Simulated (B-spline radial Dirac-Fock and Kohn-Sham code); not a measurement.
These are calculated numbers from a radial finite-basis atomic code; the model is relativistic Hartree-Fock (Dirac-Fock) wave functions, averaged over the configuration.

**Question.** This computed X-ray form factor belongs to an atom or ion in its tabulated ground configuration. Which?

| sin θ/λ (Å⁻¹) | f₀ |
| --- | --- |
| 0.1 | 34.929 |
| 0.15 | 34.841 |
| 0.25 | 34.562 |
| 0.35 | 34.151 |
| 1.2 | 27.048 |
| 1.4 | 25.021 |
| 1.6 | 23.069 |
| 4 | 9.567 |
| 5 | 7.025 |

**Answer.** Cf⁶³⁺, with 35 electrons in [Ar] 3d10 4s2 4p5. f₀ tends to the number of electrons as s goes to zero, which the first rows give only roughly, and the rate of fall reflects the nuclear charge, 98.

**Question.** This computed X-ray form factor belongs to an atom or ion in its tabulated ground configuration. Which?

```tsv
sin θ/λ (Å⁻¹)	f₀
0.07	35.845
0.1	35.684
0.22	34.521
0.33	32.835
0.48	29.922
0.59	27.597
1.28	16.376
2.78	6.490
3.38	5.264
```

**Answer.** Nd²⁴⁺, with 36 electrons in [Ar] 3d10 4s2 4p6. f₀ tends to the number of electrons as s goes to zero, which the first rows give only roughly, and the rate of fall reflects the nuclear charge, 60.
